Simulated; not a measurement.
Computed with an electronic-structure code on PBE0-D4/def2-TZVP structures; ΔE is electronic, products minus reactants. CBS: MP2 limit from def2 TZ/QZ plus the TZ coupled-cluster correction, frozen cores. DFT in def2-TZVPP. HSE06 is defined as in plane-wave codes. For Ge outer-core shells are correlated without core-valence functions, which leaves a few kJ/mol of doubt a bond. Scalar relativity is left out up to krypton. One conformer a species, not always the lowest.

`[NH2][GeH]` + `C[SiH](N)N` → `[NH2][Ge][NH2]` + `C[SiH2]N`  (redistribution)

```
         level  ΔE (kJ/mol)  difference from CCSD(T)/CBS
   LDA (SPW92)          5.9                          0.8
       PBE0-D4          6.0                          0.9
      HSE06-D4          5.9                          0.8
       ωB97M-V          7.6                          2.5
        B2PLYP          3.6                         -1.5
          BLYP          1.3                         -3.8
         BHLYP          7.0                          1.9
MP2/def2-TZVPP          1.8                         -3.3
MP2/def2-QZVPP          1.4                         -3.7
CCSD/CBS(def2)          6.0                          0.9
   CCSD(T)/CBS          5.1                            0
```

Largest T1 diagnostic among the species: 0.015.

Leaving LDA and LC-ωPBE aside and taking each functional with its dispersion term where it has one, the values, not all of them listed here, spread over 11.4 kJ/mol, from PBE-D4 to B97M-V. LDA lies +3.9 kJ/mol from PBE without D4. From BLYP to BHLYP (50 % exact exchange), in def2-TZVPP and without D4, ΔE moves by +5.7 kJ/mol.

CCSD(T)/CBS has its own doubt, a few kJ/mol and more with outer-core shells, so smaller differences from it don't rank the levels.

Wall-clock times of runs on species here (5 to 12 atoms): HSE06-D4/def2-TZVPP single point (2 runs), 1.1 to 2.6 s each on 2 threads; B97M-V/def2-TZVPP single point (4 runs), 2.5 to 10 s each on 2 to 4 threads; PBE0-D4/def2-TZVP relaxation (4 runs), 7 to 26 s each on 2 to 4 threads; PBE0-D4/def2-TZVP vibrational analysis (4 runs), 20 s to 1.8 min each on 2 to 4 threads. The processor was Arm Neoverse V2 (where recorded). Some hosts were shared, and the program was a development build.
